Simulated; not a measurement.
Values are calculated unless marked as measured or tabulated.
All-electron atom: At IV in [Hg] 6p2. Level of theory: scalar-relativistic Kohn-Sham, exchange-only B88, spin-unpolarised, spherical densities, finite nucleus; Fermi nuclear charge, rms radius 5.5391 fm (a radial shooting solver on a logarithmic mesh with Libxc functionals).

Normalised radial functions P(r) = r R(r), r in bohr:

```
   r/bohr * 4d, o 4f, + 6s (the largest magnitude, 1.76, reaches the edge; | marks zero, & curves that meet)
 0.001079                             &+
 0.001689                             &+
 0.002644                             &+
 0.004138                             &+
 0.006477                             & +
  0.01014                             &+
  0.01587                             &*
  0.02483                            +o *
  0.03887                           + o     *
  0.06084                            +|o          *
  0.09523                             | +  o          *
    0.149                             |  +     *  o
   0.2333                *         +  |                    o
   0.3651  *                        + |                       o
   0.5715            *                |      +        o
   0.8945                         *   |+    o
      1.4                 +           *o
    2.191                  +          &
     3.43                          +  &
    5.368                             &
```

4d: eigenvalue -517.58 eV, 1 radial node at r = 0.182 bohr, <r> = 0.406 bohr, 90 % of the charge inside 0.603 bohr. 4f: eigenvalue -223.41 eV, 0 radial nodes, <r> = 0.418 bohr, 90 % of the charge inside 0.657 bohr. 6s: eigenvalue -46.169 eV, 5 radial nodes at r = 0.0176, 0.0714, 0.184, 0.410, 0.928 bohr, <r> = 1.85 bohr, 90 % of the charge inside 2.64 bohr.

Run time: the run behind this took 0.18 s (wall time) on one thread (processor not recorded).
